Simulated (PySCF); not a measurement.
**Correlation energy of Bh⁹⁵⁺ (bohrium, charge +95)**

Starting occupation: [Ne] 3s2. All numbers are calculated (PySCF 2.14, X2C-1e with screened-nucleus spin-orbit coupling, Gaussian nucleus, in an uncontracted even-tempered set (16 s from 16 bohr⁻², ratio 2.6; 15 p from 21 bohr⁻², ratio 2.6; 6 d from 22 bohr⁻², ratio 2.8; 4 f from 290 bohr⁻², ratio 2.8)). Frozen: 1s2; 10 electrons correlated; the 48 highest virtual spinors left out.

MP2 pair energies summed by pair of shells (mhartree):

```csv
pair,energy,share (%)
3s1/2-3s1/2,-123.46,21.2
2p1/2-2p3/2,-116.04,19.9
2p3/2-2p3/2,-107.48,18.4
2p3/2-3s1/2,-63.74,10.9
2p3/2-2s1/2,-51.98,8.9
2p1/2-2s1/2,-35.71,6.1
2p1/2-2p1/2,-30.95,5.3
2p1/2-3s1/2,-24.06,4.1
2s1/2-2s1/2,-16.74,2.9
2s1/2-3s1/2,-13.09,2.2
```

Total MP2 correlation energy: -583.25 mhartree.

The virtual space was cut to 54 spinors, which keep -495.44 of the -583.25 mhartree of MP2 correlation.

```tsv
level	correlation energy (mhartree)
CCSD	-537.62
```

Diagnostics: T1 = 4.2e-05, largest double amplitude 0.073.

**Question.** Is a single reference adequate?

**Answer.** Mostly. T1 lies below 0.03, but a double amplitude of this size points to a near-degeneracy that CCSD handles and MP2 describes poorly.

The coupled-cluster values are those of the cut space; adding the MP2 remainder, -87.81 mhartree, estimates the full space.

At this charge the one-electron X2C treatment keeps the bare 1/r₁₂, with no two-electron picture change or Breit term. The effect here is smaller than on the frozen 1s shell.
